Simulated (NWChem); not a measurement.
System: C₄H₁₂Al₂F₂; SMILES of its parts [CH3][Al]([CH3])[F].[CH3][Al]([CH3])[F]

Here is an NWChem input.

```
start job
memory heap 200 mb stack 900 mb global 1100 mb
geometry units angstroms noautoz
  Al    -0.042497     1.423199    -0.001494
  Al     0.040116    -1.424151     0.001503
  F     -0.002261     0.000752     1.186278
  C      1.681012     2.326385    -0.000731
  H      1.799302     2.972435    -0.886906
  H      2.524050     1.616457     0.002244
  H      1.796242     2.976464     0.882895
  C     -1.815606     2.224930    -0.004048
  H     -1.968522     2.864873    -0.889389
  H     -1.971005     2.865443     0.880437
  H     -2.615933     1.467137    -0.005069
  F     -0.000221    -0.001663    -1.186375
  C      1.813317    -2.225619     0.003919
  H      1.968299    -2.866994    -0.880018
  H      1.966964    -2.864611     0.889803
  H      2.613454    -1.467621     0.003413
  C     -1.683257    -2.327519     0.000840
  H     -1.799092    -2.976404    -0.883576
  H     -2.526318    -1.617631    -0.000593
  H     -1.800769    -2.974827     0.886178
end
basis spherical
  Al library cc-pvdz
  F library cc-pvdz
  C library cc-pvdz
  H library cc-pvdz
end
dft
  xc hfexch
  iterations 150
  semidirect filesize 400000000
  mulliken
end
task dft energy
```

Parts of the log:

```
             Northwest Computational Chemistry Package (NWChem) 7.3.0
             --------------------------------------------------------

 D2H symmetry detected

                             Geometry "geometry" -> ""
                             -------------------------

 Output coordinates in angstroms (scale by  1.889725989 to convert to a.u.)

  No.       Tag          Charge          X              Y              Z
 ---- ---------------- ---------- -------------- -------------- --------------
    1 Al                  13.0000     0.00000000     1.42427490     0.00000000
    2 Al                  13.0000     0.00000000    -1.42427490     0.00000000
    3 F                    9.0000     0.00000000     0.00000000     1.18632754
    4 C                    6.0000     1.74903774     2.27707594     0.00000000
    5 H                    1.0000     1.88457118     2.92149264    -0.88490150
    6 H                    1.0000     2.57102954     1.54286138     0.00000000
    7 H                    1.0000     1.88457118     2.92149264     0.88490150
    8 C                    6.0000    -1.74903774     2.27707594     0.00000000
    9 H                    1.0000    -1.88457118     2.92149264    -0.88490150
   10 H                    1.0000    -1.88457118     2.92149264     0.88490150
   11 H                    1.0000    -2.57102954     1.54286138    -0.00000000
   12 F                    9.0000     0.00000000     0.00000000    -1.18632754
   13 C                    6.0000     1.74903774    -2.27707594     0.00000000
   14 H                    1.0000     1.88457118    -2.92149264    -0.88490150
   15 H                    1.0000     1.88457118    -2.92149264     0.88490150
   16 H                    1.0000     2.57102954    -1.54286138    -0.00000000
   17 C                    6.0000    -1.74903774    -2.27707594     0.00000000
   18 H                    1.0000    -1.88457118    -2.92149264    -0.88490150
   19 H                    1.0000    -2.57102954    -1.54286138     0.00000000
   20 H                    1.0000    -1.88457118    -2.92149264     0.88490150

 Effective nuclear repulsion energy (a.u.)     557.9887311715

      Symmetry information
      --------------------

 Group name             D2h
 Group number             26
 Group order               8
 No. of unique centers     5

  xc_inp: hfexch multiplicative factor not found.

                                 NWChem DFT Module
                                 -----------------

 Summary of "ao basis" -> "ao basis" (spherical)
 ------------------------------------------------------------------------------
       Tag                 Description            Shells   Functions and Types
 ---------------- ------------------------------  ------  ---------------------
 Al                         cc-pvdz                  8       18   4s3p1d
 F                          cc-pvdz                  6       14   3s2p1d
 C                          cc-pvdz                  6       14   3s2p1d
 H                          cc-pvdz                  3        5   2s1p

      Symmetry analysis of basis
      --------------------------

        ag         35
        au         12
        b1g        24
        b1u        21
        b2g        14
        b2u        31
        b3g        17
        b3u        26

            General Information
            -------------------
          SCF calculation type: DFT
          Wavefunction type:  closed shell.
          No. of atoms     :    20
          No. of electrons :    80
           Alpha electrons :    40
            Beta electrons :    40
          Charge           :     0
          Spin multiplicity:     1
          Use of symmetry is: on ; symmetry adaption is: on
          Maximum number of iterations: 150
          AO basis - number of functions:   180
                     number of shells:    88
          Convergence on energy requested:  1.00D-06
          Convergence on density requested:  1.00D-05
          Convergence on gradient requested:  5.00D-04

              XC Information
              --------------
                     Hartree-Fock (Exact) Exchange  1.000

      Superposition of Atomic Density Guess
      -------------------------------------

 Sum of atomic energies:        -839.17285098

      Non-variational initial energy
      ------------------------------

 Total energy =    -842.507193
 1-e energy   =   -2269.956337
 2-e energy   =     869.460413
 HOMO         =      -0.340126
 LUMO         =       0.006271

      Symmetry analysis of molecular orbitals - initial
      -------------------------------------------------

  Numbering of irreducible representations:

     1 ag          2 au          3 b1g         4 b1u         5 b2g
     6 b2u         7 b3g         8 b3u

  Orbital symmetries:

     1 ag          2 b2u         3 ag          4 b1u         5 ag
     6 b2u         7 b3u         8 b1g         9 ag         10 b2u
    11 b3u        12 b1g        13 ag         14 b2u        15 b1u
    16 b3g        17 ag         18 b1u        19 b2u        20 ag
    21 b3u        22 b1g        23 b2u        24 ag         25 b3g
    26 b3u        27 b2g        28 b1u        29 ag         30 b1u
    31 b2u        32 b3g        33 b3u        34 au         35 b2g
    36 b1g        37 ag         38 b2u        39 b1g        40 b3u
    41 ag         42 b2u        43 b1u        44 b3u        45 ag
    46 b3g        47 b1g        48 ag         49 b2u        50 b3g

------------------------------------------------------------
EAF file 0: "./job.aoints.0" size=47185920 bytes
------------------------------------------------------------
               write      read    awrite     aread      wait
               -----      ----    ------     -----      ----
     calls:       90         0         0         0         0
   data(b): 4.72e+07  0.00e+00  0.00e+00  0.00e+00
   time(s): 0.00e+00  0.00e+00  0.00e+00  0.00e+00  0.00e+00
rate(mb/s): 0.00e+00  0.00e+00
------------------------------------------------------------

     ---------------------------------------------
      Total Density - Mulliken Population Analysis
     ---------------------------------------------

    Atom       Charge   Shell Charges
 -----------   ------   -------------------------------------------------------
    1 Al  13    11.94   2.00  2.01  0.63  0.22  6.01  0.62  0.17  0.29
    2 Al  13    11.94   2.00  2.01  0.63  0.22  6.01  0.62  0.17  0.29
    3 F    9     9.59   2.00  0.90  1.02  3.49  2.18  0.00
    4 C    6     6.61   2.00  0.73  0.51  2.12  1.23  0.01
    5 H    1     0.87   0.66  0.18  0.03
    6 H    1     0.88   0.66  0.19  0.03
    7 H    1     0.87   0.66  0.18  0.03
    8 C    6     6.61   2.00  0.73  0.51  2.12  1.23  0.01
    9 H    1     0.87   0.66  0.18  0.03
   10 H    1     0.87   0.66  0.18  0.03
   11 H    1     0.88   0.66  0.19  0.03
   12 F    9     9.59   2.00  0.90  1.02  3.49  2.18  0.00
   13 C    6     6.61   2.00  0.73  0.51  2.12  1.23  0.01
   14 H    1     0.87   0.66  0.18  0.03
   15 H    1     0.87   0.66  0.18  0.03
   16 H    1     0.88   0.66  0.19  0.03
   17 C    6     6.61   2.00  0.73  0.51  2.12  1.23  0.01
   18 H    1     0.87   0.66  0.18  0.03
   19 H    1     0.88   0.66  0.19  0.03
   20 H    1     0.87   0.66  0.18  0.03

   convergence    iter        energy       DeltaE   RMS-Dens  Diis-err
 ---------------- ----- ----------------- --------- --------- ---------
 d= 0,ls=0.0,diis     1   -841.3242805281 -1.40D+03  3.44D-03  7.93D-01
 d= 0,ls=0.0,diis     2   -841.4183046831 -9.40D-02  1.11D-03  1.62D-01
 d= 0,ls=0.0,diis     3   -841.4337861954 -1.55D-02  4.70D-04  8.74D-03
 d= 0,ls=0.0,diis     4   -841.4352688494 -1.48D-03  9.89D-05  3.61D-04
 d= 0,ls=0.0,diis     5   -841.4353366265 -6.78D-05  3.68D-05  2.42D-05
  Resetting Diis
 d= 0,ls=0.0,diis     6   -841.4353420654 -5.44D-06  8.55D-06  5.63D-07
 d= 0,ls=0.0,diis     7   -841.4353422664 -2.01D-07  9.84D-07  1.90D-08

         Total DFT energy =     -841.435342266410
      One electron energy =    -2277.654421243754
           Coulomb energy =      960.000937264129
    Exchange-Corr. energy =      -81.770589458312
 Nuclear repulsion energy =      557.988731171527

 Numeric. integr. density =        0.000000000000

                  Occupations of the irreducible representations
                  ----------------------------------------------

                     irrep           alpha         beta
                     --------     --------     --------
                     ag               10.0         10.0
                     au                1.0          1.0
                     b1g               5.0          5.0
                     b1u               5.0          5.0
                     b2g               2.0          2.0
                     b2u               8.0          8.0
                     b3g               3.0          3.0
                     b3u               6.0          6.0

                       DFT Final Molecular Orbital Analysis
                       ------------------------------------

 Vector   38  Occ=2.000000D+00  E=-4.619678D-01  Symmetry=b2u
              MO Center=  2.1D-15,  1.3D-13,  4.3D-16, r^2= 7.8D+00
   Bfn.  Coefficient  Atom+Function         Bfn.  Coefficient  Atom+Function
  ----- ------------  ---------------      ----- ------------  ---------------
     3      0.201848   1 Al s                21     -0.201848   2 Al s
    54     -0.169423   4 C  px               83      0.169423   8 C  px
   126      0.169423  13 C  px              155     -0.169423  17 C  px
    41     -0.134958   3 F  py              113     -0.134958  12 F  py
    55     -0.126781   4 C  py               84     -0.126781   8 C  py

 Vector   39  Occ=2.000000D+00  E=-4.034407D-01  Symmetry=b1g
              MO Center= -8.0D-16, -6.4D-13, -8.2D-16, r^2= 8.0D+00
   Bfn.  Coefficient  Atom+Function         Bfn.  Coefficient  Atom+Function
  ----- ------------  ---------------      ----- ------------  ---------------
     8      0.221351   1 Al px               26     -0.221351   2 Al px
    54     -0.218659   4 C  px               83     -0.218659   8 C  px
   126      0.218659  13 C  px              155      0.218659  17 C  px
    57     -0.132095   4 C  px               86     -0.132095   8 C  px
   129      0.132095  13 C  px              158      0.132095  17 C  px

 Vector   40  Occ=2.000000D+00  E=-3.982292D-01  Symmetry=b3u
              MO Center=  4.9D-15,  6.3D-13, -3.3D-16, r^2= 7.9D+00
   Bfn.  Coefficient  Atom+Function         Bfn.  Coefficient  Atom+Function
  ----- ------------  ---------------      ----- ------------  ---------------
    54     -0.217680   4 C  px               83     -0.217680   8 C  px
   126     -0.217680  13 C  px              155     -0.217680  17 C  px
     8      0.209856   1 Al px               26      0.209856   2 Al px
    57     -0.137858   4 C  px               86     -0.137858   8 C  px
   129     -0.137858  13 C  px              158     -0.137858  17 C  px

 Vector   41  Occ=0.000000D+00  E= 1.352930D-01  Symmetry=b1u
              MO Center=  1.1D-15, -5.8D-14, -1.9D-13, r^2= 7.8D+00
   Bfn.  Coefficient  Atom+Function         Bfn.  Coefficient  Atom+Function
  ----- ------------  ---------------      ----- ------------  ---------------
    13      0.659093   1 Al pz               31      0.659093   2 Al pz
    39     -0.249981   3 F  s               111      0.249981  12 F  s
    10      0.135883   1 Al pz               28      0.135883   2 Al pz
    15      0.103280   1 Al d -1             33     -0.103280   2 Al d -1
    66      0.087623   5 H  s                76     -0.087623   7 H  s

 Vector   42  Occ=0.000000D+00  E= 1.397575D-01  Symmetry=ag
              MO Center=  7.1D-14,  1.1D-13,  1.8D-13, r^2= 1.2D+01
   Bfn.  Coefficient  Atom+Function         Bfn.  Coefficient  Atom+Function
  ----- ------------  ---------------      ----- ------------  ---------------
    53     -0.892309   4 C  s                82     -0.892309   8 C  s
   125     -0.892309  13 C  s               154     -0.892309  17 C  s
     4      0.856309   1 Al s                22      0.856309   2 Al s
    12      0.333961   1 Al py               30     -0.333961   2 Al py
    71      0.329271   6 H  s               105      0.329271  11 H  s

 Vector   43  Occ=0.000000D+00  E= 1.491826D-01  Symmetry=b2u
              MO Center=  1.6D-14, -8.4D-14,  8.4D-15, r^2= 1.5D+01
   Bfn.  Coefficient  Atom+Function         Bfn.  Coefficient  Atom+Function
  ----- ------------  ---------------      ----- ------------  ---------------
    12      1.416621   1 Al py               30      1.416621   2 Al py
    53     -0.672061   4 C  s                82     -0.672061   8 C  s
   125      0.672061  13 C  s               154      0.672061  17 C  s
     4     -0.286717   1 Al s                22      0.286717   2 Al s
    57      0.142669   4 C  px               86     -0.142669   8 C  px

------------------------------------------------------------
EAF file 0: "./job.aoints.0" size=82837504 bytes
------------------------------------------------------------
               write      read    awrite     aread      wait
               -----      ----    ------     -----      ----
     calls:      158         6         0       942       942
   data(b): 8.28e+07  3.15e+06  0.00e+00  4.94e+08
   time(s): 0.00e+00  0.00e+00  0.00e+00  0.00e+00  0.00e+00
rate(mb/s): 0.00e+00  0.00e+00
------------------------------------------------------------

     ---------------------------------------------
      Total Density - Mulliken Population Analysis
     ---------------------------------------------

    Atom       Charge   Shell Charges
 -----------   ------   -------------------------------------------------------
    1 Al  13    12.04   2.00  2.01  0.57  0.10  6.00  0.84  0.12  0.39
    2 Al  13    12.04   2.00  2.01  0.57  0.10  6.00  0.84  0.12  0.39
    3 F    9     9.54   2.00  0.87  1.06  3.34  2.27  0.00
    4 C    6     6.34   2.00  0.63  0.49  2.02  1.17  0.03
    5 H    1     0.95   0.73  0.19  0.03
    6 H    1     0.96   0.74  0.19  0.03
    7 H    1     0.95   0.73  0.19  0.03
    8 C    6     6.34   2.00  0.63  0.49  2.02  1.17  0.03
    9 H    1     0.95   0.73  0.19  0.03
   10 H    1     0.95   0.73  0.19  0.03
   11 H    1     0.96   0.74  0.19  0.03
   12 F    9     9.54   2.00  0.87  1.06  3.34  2.27  0.00
   13 C    6     6.34   2.00  0.63  0.49  2.02  1.17  0.03
   14 H    1     0.95   0.73  0.19  0.03
   15 H    1     0.95   0.73  0.19  0.03
   16 H    1     0.96   0.74  0.19  0.03
   17 C    6     6.34   2.00  0.63  0.49  2.02  1.17  0.03
   18 H    1     0.95   0.73  0.19  0.03
   19 H    1     0.96   0.74  0.19  0.03
   20 H    1     0.95   0.73  0.19  0.03

     -------------------------------------------
      Total Density - Lowdin Population Analysis
     -------------------------------------------

    Atom       Charge   Shell Charges
 -----------   ------   -------------------------------------------------------
    1 Al  13    12.62   2.00  1.80  0.54  0.26  5.90  0.95  0.42  0.75
    2 Al  13    12.62   2.00  1.80  0.54  0.26  5.90  0.95  0.42  0.75
    3 F    9     9.12   1.92  0.91  0.82  3.23  2.24  0.00
    4 C    6     6.25   1.88  0.54  0.41  1.83  1.50  0.09
    5 H    1     0.96   0.61  0.27  0.08
    6 H    1     0.96   0.61  0.27  0.08
    7 H    1     0.96   0.61  0.27  0.08
    8 C    6     6.25   1.88  0.54  0.41  1.83  1.50  0.09
    9 H    1     0.96   0.61  0.27  0.08
   10 H    1     0.96   0.61  0.27  0.08
   11 H    1     0.96   0.61  0.27  0.08
   12 F    9     9.12   1.92  0.91  0.82  3.23  2.24  0.00
   13 C    6     6.25   1.88  0.54  0.41  1.83  1.50  0.09
   14 H    1     0.96   0.61  0.27  0.08
   15 H    1     0.96   0.61  0.27  0.08
   16 H    1     0.96   0.61  0.27  0.08
   17 C    6     6.25   1.88  0.54  0.41  1.83  1.50  0.09
   18 H    1     0.96   0.61  0.27  0.08
   19 H    1     0.96   0.61  0.27  0.08
   20 H    1     0.96   0.61  0.27  0.08

[...]
```

Level: Hartree-Fock/cc-pVDZ. The geometry was optimised at PBE0/def2-SVP. No frequency run checked for a minimum.
